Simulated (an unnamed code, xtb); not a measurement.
**Isomers of C2H2AlF in order of energy**

4 gas-phase structures of C2H2AlF, found in a search over its isomers (lower ones may exist). Each was relaxed with GFN2-xTB:

A. `FC#[C][AlH2]`, a singlet
B. `C#[C][AlH][F]`, a singlet
C. a singlet given by its coordinates
D. `[F][Al]1[CH]=[CH]1`, a singlet

C (Å):

```csv
atom,x (Å),y (Å),z (Å)
C,0.6779,0.3023,0.6163
C,-0.1940,-0.3527,1.3676
Al,0.3508,0.5815,-1.2679
F,0.2642,0.9213,-2.8933
H,-1.1463,-0.8109,1.1320
H,0.0769,-0.4601,2.4131
```

Close contacts (Å): C1–C2 1.32, C1–Al3 1.93, Al3–F4 1.66, C2–H5 1.08, C2–H6 1.09.

**Question.** Which do you expect lowest at r2SCAN-D4/def2-SVP, and how would the others follow?

**Answer.** Calculated order at r2SCAN-D4/def2-SVP: B (0.000), D (0.509), C (1.959), A (2.932) eV.

Energies above the lowest of each column, in eV; the last columns are at PBE0-D3(BJ)/def2-SVP geometries and were run for some of them only (a dash: not run or not comparable):

```csv
structure,GFN2-xTB,HF/STO-3G,r2SCAN-D4/def2-SVP,PBE0-D3(BJ)/def2-SVP,CCSD(T)/def2-TZVPP
B,0.000,0.000,0.000,0.000,0.000
D,1.973,2.206,0.509,0.426,0.744
C,1.489,3.544,1.959,1.516,1.598
A,2.520,1.588,2.932,–,–
```

Every level run on B puts it lowest or level with the lowest. Some further structures that were screened fall inside this span and aren't listed. Frequencies (PBE0-D3(BJ)/def2-SVP) were run for B, C, D alone. Large T1 diagnostics make some coupled-cluster values less sure.

Over these structures GFN2-xTB departs from r2SCAN-D4/def2-SVP by 0.659 eV on average once a common shift is removed. The r2SCAN-D4/def2-SVP energy: about 0.78 s on a shared host (unnamed code).

Hardware used for the timed runs behind this: 2 threads of Intel Xeon at 2.7 GHz. The machines were shared with other jobs. The unnamed code was a development build.
